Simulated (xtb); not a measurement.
HFSi, triplet, from a rough starting geometry (the spin is typed, not shown lowest).

Here is a job for xtb.
```
$ xtb mol.xyz --gfn 2 --uhf 2 --opt vtight --json

# file mol.xyz
3

Si    -0.05676350    -0.06847789     0.69336401
H     -0.64867445    -0.84790645    -0.30018668
F      0.72082121     0.95538525    -0.41590285
```

Problem. What does this run give for the dipole moment, total energy at the end of the optimisation?

Solution. 
The dipole moment is 1.97 D and the total energy at the end of the optimisation is -6.884933 Ha.
